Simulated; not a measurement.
Polarisability of the actinium ion Ac2+, [Rn] 7s1, at imaginary frequency. Method: scalar-relativistic Kohn-Sham, LB94 model potential, spin-polarised, spherical densities, finite nucleus; open shells are filled with parallel spins first (spin-orbit coupling, left out, can overturn this in heavy ions); Fermi nuclear charge, rms radius 5.6697 fm; computed with a radial shooting solver on a logarithmic mesh with Libxc functionals. Response by self-consistent Sternheimer equations with the Hartree and adiabatic LDA kernel, the relativistic mass of each level held fixed and spin-orbit coupling left out.

w (hartree),alpha1(iw) (bohr^3)
0.00266,44.42
0.0143,44.22
0.0360,43.13
0.0697,40.00
0.118,34.13
0.186,26.54
0.280,19.45
0.413,14.02
0.605,10.02
0.892,6.876
1.35,4.342
2.12,2.460
3.59,1.210
6.94,0.4574
17.5,0.1060

Static values: alpha1 = 44.43 bohr^3 (6.583 angstrom^3; uncoupled 63.88). C6 = 399.6, triple-dipole C9 = 11680 atomic units. One-pole (London) frequency 4 C6 / (3 alpha1^2) = 0.270 hartree, against 0.701 for minus the highest occupied eigenvalue.

Run time: the run behind this needed 2.2 s (wall time) on one thread (processor not recorded).
